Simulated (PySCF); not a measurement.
Highest harmonic wavenumber (cm⁻¹) of eight silicon and germanium compounds: PBE-D3(BJ) beside B3LYP-D3(BJ), computed with PySCF for isolated molecules in the bases named; differences from unrounded values. The eight are the first of their class met in an unordered collection, after screening for sound electronic states; none was chosen by its value. Each level has its own optimised geometry.

```
molecule                                       basis  B3LYP-D3(BJ)  PBE-D3(BJ)  difference
------------------------------------------  --------  ------------  ----------  ----------
CH₉FN₂Si₂, SMILES N[SiH2]N[SiH2]CF          def2-SVP          3666        3590         -76
CH7ClN2Si2, SMILES N1C[SiH2][Si@]1(Cl)N     def2-SVP          3684        3605         -79
CH5ClF2Si2, SMILES FC[Si@](F)([SiH3])Cl     def2-SVP          3091        3019         -72
H7NO2Si2, SMILES N[Si@H](O)O[SiH3]          def2-SVP          3880        3769        -111
C₂H₉FOSi₂, SMILES O[C@H]([SiH3])C[SiH2]F    def2-SVP          3795        3679        -117
CH9ClOSi3, SMILES [SiH3][Si@H]([SiH2]Cl)OC  def2-SVP          3108        3044         -64
Cl2H5NSi2, SMILES [SiH2](N)[SiH](Cl)Cl      def2-SVP          3630        3544         -86
CH5Ge2N, SMILES [CH]1=[N][GeH2][GeH2]1      def2-SVP          3015        2947         -67
```

PBE-D3(BJ) lies below B3LYP-D3(BJ) in 8 and above it in 0 of the eight; the mean signed difference is -84 and the largest -117 cm⁻¹.
